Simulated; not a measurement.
MoO octamethylporphyrin (C₂₈H₂₈MoN₄O) was relaxed with PBE-D4 (def2-SVP) in these states: neutral singlet, neutral triplet. The geometries follow in no particular order.

In the def2 sets Mo takes a core potential; there is no spin–orbit coupling. Single mean-field runs in def2-SVP are fitted with def2-universal-jkfit.

A:

Cartesian coordinates in Å:
```
C 3.400 2.028 4.059
C 2.227 1.983 3.135
C 1.107 2.790 3.116
C 0.760 3.932 4.015
C 0.260 2.315 2.034
C -0.990 2.826 1.722
C -1.877 2.323 0.750
N -1.617 1.233 -0.080
C -2.752 1.070 -0.871
C -2.917 0.069 -1.849
C -2.004 -0.924 -2.166
N -0.734 -1.055 -1.603
C -0.191 -2.222 -2.142
C 1.037 -2.763 -1.796
C 1.914 -2.273 -0.808
N 1.688 -1.136 -0.033
C 2.786 -1.024 0.817
C 2.959 -0.012 1.783
C 2.069 1.012 2.063
N 0.873 1.244 1.383
C 3.706 -2.096 0.580
C 4.994 -2.296 1.315
C 3.157 -2.881 -0.441
C 3.719 -4.121 -1.062
C -1.122 -2.810 -3.092
C -0.857 -4.065 -3.859
C -2.245 -2.006 -3.107
C -3.503 -2.168 -3.896
C -3.733 2.059 -0.537
C -5.078 2.181 -1.182
C -3.183 2.846 0.482
C -3.798 4.014 1.187
H 3.312 2.853 4.792
H 3.505 1.082 4.632
H 4.351 2.173 3.505
H 0.594 4.867 3.439
H -0.175 3.736 4.582
H 1.561 4.131 4.751
H -1.343 3.682 2.312
H -3.877 0.056 -2.382
H 1.344 -3.681 -2.313
H 3.870 -0.066 2.393
H 5.547 -3.175 0.933
H 5.665 -1.417 1.220
H 4.829 -2.458 2.402
H 4.689 -4.399 -0.608
H 3.037 -4.990 -0.941
H 3.889 -3.996 -2.153
H -1.699 -4.318 -4.532
H -0.697 -4.931 -3.183
H 0.056 -3.975 -4.485
H -4.390 -2.274 -3.235
H -3.692 -1.287 -4.546
H -3.465 -3.062 -4.548
H -5.699 1.274 -1.019
H -4.998 2.323 -2.280
H -5.644 3.043 -0.779
H -3.186 4.934 1.074
H -4.807 4.240 0.793
H -3.903 3.830 2.278
Mo 0.271 0.369 -0.430
O 0.998 1.363 -1.586
```

B:

Cartesian coordinates in Å:
```
C -2.383 -3.167 4.041
C -1.329 -2.706 3.085
C -0.019 -3.137 2.969
C 0.701 -4.172 3.772
C 0.574 -2.375 1.884
C 1.876 -2.534 1.412
C 2.472 -1.790 0.385
N 1.857 -0.776 -0.330
C 2.822 -0.277 -1.189
C 2.653 0.813 -2.055
C 1.493 1.572 -2.195
N 0.301 1.307 -1.544
C -0.597 2.270 -1.976
C -1.891 2.454 -1.480
C -2.512 1.725 -0.455
N -1.951 0.628 0.169
C -2.864 0.211 1.120
C -2.667 -0.881 1.975
C -1.512 -1.663 2.088
N -0.350 -1.492 1.353
C -4.036 1.060 1.096
C -5.230 0.894 1.981
C -3.816 2.011 0.106
C -4.717 3.115 -0.345
C 0.034 3.145 -2.952
C -0.645 4.287 -3.639
C 1.346 2.720 -3.074
C 2.438 3.282 -3.927
C 4.065 -1.005 -1.034
C 5.323 -0.721 -1.792
C 3.846 -1.953 -0.045
C 4.807 -2.947 0.525
H -2.006 -3.963 4.711
H -2.748 -2.338 4.683
H -3.269 -3.573 3.507
H 1.105 -4.983 3.129
H 1.565 -3.737 4.319
H 0.037 -4.644 4.522
H 2.494 -3.305 1.893
H 3.518 1.098 -2.670
H -2.462 3.295 -1.899
H -3.489 -1.120 2.665
H -6.030 1.616 1.727
H -5.665 -0.124 1.899
H -4.973 1.047 3.052
H -5.657 3.141 0.240
H -4.234 4.110 -0.240
H -4.996 3.006 -1.415
H 0.029 4.791 -4.358
H -0.992 5.055 -2.915
H -1.541 3.950 -4.202
H 3.320 3.578 -3.320
H 2.797 2.541 -4.673
H 2.102 4.177 -4.484
H 5.707 0.300 -1.583
H 5.164 -0.786 -2.889
H 6.127 -1.436 -1.531
H 4.442 -3.989 0.401
H 5.798 -2.883 0.037
H 4.964 -2.790 1.614
Mo -0.263 -0.452 -0.499
O -0.932 -1.475 -1.648
```

Problem. Judge from the bond lengths which geometry belongs to which state (an estimate).

Solution. A is the neutral triplet (N8–Mo61 2.105 Å, N20–Mo61 2.101 Å, N12–Mo61 2.101 Å); B is the neutral singlet (N8–Mo61 2.151 Å, N20–Mo61 2.125 Å, N12–Mo61 2.123 Å).

Time and hardware: of two timed runs behind this (PBE-D4/def2-SVP relaxation; inputs of 62 atoms), the shorter took 52 s of wall time and the longer 95 s, on one NVIDIA H100 GPU, with 2 threads of AMD EPYC 7R13. Launch command: `dft run in.yaml --threads 2 --pin off --events-out ev --progress --plain --max-ram 22528MiB --backend cuda --devices 0, --max-vram 18GiB`. The hosts and some GPUs were shared with other jobs. The program was a development build.
